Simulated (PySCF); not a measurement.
**Atomic charges by several schemes**

Compound: BCl2Me, CH₃BCl₂.
Geometry (PBE0-D3(BJ)/def2-SVP, Å), atoms numbered from 1 in this order:
```xyz
7
CH3BCl2 angstrom
B      0.3940    0.6934    0.0141
Cl     2.1498    0.7253    0.0152
Cl    -0.4456    2.2330   -0.0655
C     -0.3837   -0.6550    0.0340
H     -0.4534   -1.0155   -1.0088
H     -1.4101   -0.5485    0.4109
H      0.1489   -1.4327    0.6001
```

Density: PBE0/pcSseg-1 (PySCF); schemes: Mulliken, IAO, Hirshfeld and ESP-fitted. Geometry: PBE0-D3(BJ)/def2-SVP; no solvent, vibrations or thermal averaging.

Task: What partial charge does each atom carry?

Result: In e:

| atom | environment | Mulliken | IAO | Hirshfeld | ESP-fitted |
| --- | --- | --- | --- | --- | --- |
| B1 | boron bonded to C and 2 Cl | +0.400 | +0.188 | +0.188 | +0.341 |
| Cl2 | chlorine bonded to B | -0.186 | -0.061 | -0.073 | -0.153 |
| Cl3 | chlorine bonded to B | -0.185 | -0.059 | -0.072 | -0.150 |
| C4 | carbon bonded to B and 3 H | -0.492 | -0.586 | -0.200 | -0.376 |
| H5 | hydrogen on C4 | +0.162 | +0.181 | +0.060 | +0.123 |
| H6 | hydrogen on C4 | +0.151 | +0.167 | +0.048 | +0.106 |
| H7 | hydrogen on C4 | +0.152 | +0.170 | +0.050 | +0.109 |

Mean size of the charges over all atoms: Mulliken 0.247 e, IAO 0.202 e, ESP-fitted 0.194 e, Hirshfeld 0.099 e. Each set sums to the total charge, 0, to within 0.001 e. The Mulliken scheme gives each basis function's population to the atom it is centred on and halves the overlap population of two atoms between them. The Hirshfeld scheme weights the molecular density at each point by an atom's share of the summed free-atom densities.

Lowest charge. All schemes agree: Mulliken C4 (-0.492); IAO C4 (-0.586); Hirshfeld C4 (-0.200); ESP-fitted C4 (-0.376).

Highest charge. All schemes agree: Mulliken B1 (+0.400); IAO B1 (+0.188); Hirshfeld B1 (+0.188); ESP-fitted B1 (+0.341).

Task: Sum the charges by element, for elements with more than one atom.

Result: 
```tsv
element	atoms	Mulliken	IAO	Hirshfeld	ESP-fitted
Cl	2	-0.371	-0.121	-0.146	-0.303
H	3	+0.464	+0.518	+0.158	+0.338
```

Task: How many electrons does the Mulliken scheme count on Cl2?

Result: Z − q = 17 − (-0.186) = 17.186.

Run time: the PBE0/pcSseg-1 NMR shielding run behind this (7 atoms in its input) took 5.2 s of wall time on one thread (processor not recorded).
